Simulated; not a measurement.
All-electron atom: Rg I in [Rn] 5f14 6d9 7s1 7p1 (a chosen configuration; the ground configuration is not known).

Calculated with a radial shooting solver on a logarithmic mesh with Libxc functionals: scalar-relativistic Kohn-Sham, r2SCAN, spin-unpolarised, spherical densities, finite nucleus; meta-GGA in the generalised Kohn-Sham scheme; Fermi nuclear charge, rms radius 6.05 fm (estimated from 0.836 A^(1/3) + 0.57 fm).

Energy parts (eV):
total: -1245922.33
kinetic: 1635947.60
electron-nucleus: -3308734.23
Hartree: 445100.29
exchange-correlation: -18236.00

Orbitals (lengths in bohr, moments of r in powers of bohr; <r^-3> diverges for s and p1/2):
1s: occ. 2; eigenvalue (eV) -187671.7; <r^2> 0.0001452
2s: occ. 2; eigenvalue (eV) -38075.04; <r^2> 0.002113
2p: occ. 6; eigenvalue (eV) -28794.25; <r^2> 0.002181; <r^-3> 111200
3s: occ. 2; eigenvalue (eV) -10194.74; <r^2> 0.01373
3p: occ. 6; eigenvalue (eV) -7710.148; <r^2> 0.01639; <r^-3> 29210
3d: occ. 10; eigenvalue (eV) -6167.422; <r^2> 0.01400; <r^-3> 2590
4s: occ. 2; eigenvalue (eV) -2902.699; <r^2> 0.06138
4p: occ. 6; eigenvalue (eV) -2097.090; <r^2> 0.07726; <r^-3> 8457
4d: occ. 10; eigenvalue (eV) -1507.408; <r^2> 0.08346; <r^-3> 707.1
4f: occ. 14; eigenvalue (eV) -956.4883; <r^2> 0.07580; <r^-3> 165.4
5s: occ. 2; eigenvalue (eV) -744.2147; <r^2> 0.2395
5p: occ. 6; eigenvalue (eV) -479.0995; <r^2> 0.3195; <r^-3> 2363
5d: occ. 10; eigenvalue (eV) -265.1705; <r^2> 0.4114; <r^-3> 174.8
6s: occ. 2; eigenvalue (eV) -132.0082; <r^2> 1.015
5f: occ. 14; eigenvalue (eV) -68.5182; <r^2> 0.6205; <r^-3> 29.32
6p: occ. 6; eigenvalue (eV) -61.7423; <r^2> 1.610; <r^-3> 455.0
7s: occ. 1; eigenvalue (eV) -11.0754; <r^2> 6.878
6d: occ. 9; eigenvalue (eV) -10.1001; <r^2> 3.692; <r^-3> 18.21
7p: occ. 1; eigenvalue (eV) -1.8972; <r^2> 22.78; <r^-3> 23.77

The highest occupied level is 7p at -1.897 eV. Summed over all electrons, <r^2> = 92.54 bohr^2, which gives a Langevin (diamagnetic) susceptibility term of -73.3 x 10^-6 cm^3/mol. The density falls to 0.001 e/bohr^3 at r = 4.69 bohr. The electron density at the nucleus is 3.695e+07 e/bohr^3 (large components only).

The run behind this took 0.16 s of wall time on one thread (processor not recorded).
